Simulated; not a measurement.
Problem. The mean radii <r> (bohr) of the occupied orbitals of an atom or ion are listed with their occupations. Method: scalar-relativistic Kohn-Sham, SCAN, spin-polarised, spherical densities, finite nucleus; meta-GGA in the generalised Kohn-Sham scheme; Fermi nuclear charge, rms radius of each element as measured or else 0.836 A^(1/3) + 0.57 fm; computed with a radial shooting solver on a logarithmic mesh with Libxc functionals.

orbital  occ.      <r>
1s          2  0.01456
2s          2  0.06105
2p          6  0.05623
3s          2   0.1548
3p          6   0.1571
3d         10   0.1418
4s          2   0.3051

Name the element and its charge. Open shells, if any, are filled with parallel spins first.

Solution. Z = 88, radium, charge +58: Ra58+ in [Ar] 3d10 4s2. The 1s radius gives Z: for a bare nucleus <r> = (2 gamma + 1)/(2Z) with gamma = sqrt(1 - (Z/c)^2), 0.01439 bohr for Z = 88, and screening makes it slightly larger (0.01456 here). The occupations add up to 30, and the charge is Z minus that.

The run behind this took 0.4 s on one thread (processor not recorded).
